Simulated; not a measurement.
Intended: Mg (SMILES [Mg]), singlet, HF/6-31G.

Input for the program:
Input:
```yaml
crystal:
  periodic: [false, false, false]
  atoms:
    - {symbol: Mg, position_ang: [0.00000000, 0.00000000, 0.00000000]}
basis:
  gaussian:
  orbitals: 6-31G
hamiltonian:
  xc: hf
```

The log (banner, timings and long lists left out):

```
Error: YAML parse error: error: line 6 column 11: `gaussian:` is empty; name the basis at `orbitals`, or remove the key
 --> <input>:6:11
  |
4 |     - {symbol: Mg, position_ang: [0.00000000, 0.00000000, 0.00000000]}
5 | basis:
6 |   gaussian:
  |           ^ `gaussian:` is empty; name the basis at `orbitals`, or remove the key
7 |   orbitals: 6-31G
8 | hamiltonian:
  |
```

Task: Why isn't this the intended calculation, and what should change?

Result: The block under gaussian lost its indent. The program stops before any SCF cycle: `Error: YAML parse error: error: line 6 column 11: 'gaussian:' is empty; name the basis at 'orbitals', or remove the key`. Mend: indent orbitals under gaussian.
Input:
```diff
   gaussian:
-  orbitals: 6-31G
+    orbitals: 6-31G
 hamiltonian:
```
The mended run converges to -199.59522 Eh.
